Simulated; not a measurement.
Reactions of `[NH]=[Ta]([NH2])([NH2])[OH]`.

Program: an electronic-structure code. Geometries: PBE0-D4/def2-TZVP. ΔE: electronic, gas phase. CBS: MP2 limit from def2 TZ/QZ plus the TZ coupled-cluster correction, frozen cores. This one scheme is used for every species. def2 core potentials past Kr. For Cd, Ta outer-core shells are correlated without core-valence functions, which leaves a few kJ/mol of doubt a bond. One conformer a species, not always the lowest.

Problem. Order these by ΔE at CCSD(T)/CBS, lowest first. (Best estimate.)
A. `[NH]=[Ta]([NH2])([NH2])[OH]` + H₂O → `[NH]=[Ta]([NH2])([OH])[OH]` + NH₃
B. `[NH]=[Ta]([NH2])([NH2])[OH]` + H–F → `[NH]=[Ta]([NH2])([OH])[F]` + NH₃
C. `[NH]=[Ta]([NH2])([NH2])[OH]` + NH₃ → `[NH]=[Ta]([NH2])([NH2])[NH2]` + H₂O
D. `[NH]=[Ta]([NH2])([NH2])[OH]` + `C[S][Cd][Cl]` → `[NH]=[Ta]([NH2])([OH])[Cl]` + `C[S][Cd][NH2]`
E. `[NH]=[Ta]([NH2])([NH2])[OH]` + `CO[SiH]([SiH3])Cl` → `[NH]=[Ta]([NH2])([NH2])[Cl]` + `CO[SiH](O)[SiH3]`

Solution. B (-88.2 kJ/mol), A (-51.2 kJ/mol), E (-35.7 kJ/mol), D (+44.7 kJ/mol), C (+56.9 kJ/mol).

Largest T1 diagnostic: 0.018, for `[NH]=[Ta]([NH2])([OH])[F]`.

Wall-clock times of runs on species here: PBE0-D4/def2-TZVP vibrational analysis (13 runs), 0.8 s to 4.7 min each. They ran on 2 to 4 threads of various AMD EPYC, Arm Neoverse and Intel Xeon processors (where recorded), plus one NVIDIA H100 GPU for one of the runs. Some shared hosts and GPUs; development build.
